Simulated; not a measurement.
The nuclear charge of the mendelevium ion Md2+ is varied continuously with 99 electrons held in [Rn] 5f13. Calculated with a radial shooting solver on a logarithmic mesh with Libxc functionals: scalar-relativistic Kohn-Sham, r2SCAN, spin-unpolarised, spherical densities, finite nucleus; meta-GGA in the generalised Kohn-Sham scheme; Fermi nuclear charge, rms radius 5.89 fm (estimated from 0.836 A^(1/3) + 0.57 fm). By the Hellmann-Feynman theorem dE/dZ = E(electron-nucleus)/Z, the electronic potential at the nucleus (averaged over a nucleus of fixed radius). The scalar-relativistic energy here is not variational (the density holds large components alone), so the two differ by a part that grows with Z.

| Z | E (hartree) | E(electron-nucleus)/Z (hartree) | HOMO | e(HOMO) (eV) | <r> HOMO (bohr) |
|---|---|---|---|---|---|
| 100 | -34696.6021 | -893.050 | 5f | -6.465 | 1.175 |
| 100.5 | -35152.1925 | -901.168 | 5f | -12.973 | 1.117 |
| 101 | -35612.0039 | -909.331 | 5f | -20.300 | 1.073 |
| 101.5 | -36076.0649 | -917.550 | 5f | -28.277 | 1.036 |
| 102 | -36544.4072 | -925.828 | 5f | -36.820 | 1.003 |

The central difference of E at Z = 101 is -923.872 hartree, to compare with the third column; the second derivative is -17 hartree.

Timing: 5 timed runs behind this took 0.12 to 0.13 s of wall time each (median 0.13 s), on one thread (processor not recorded).
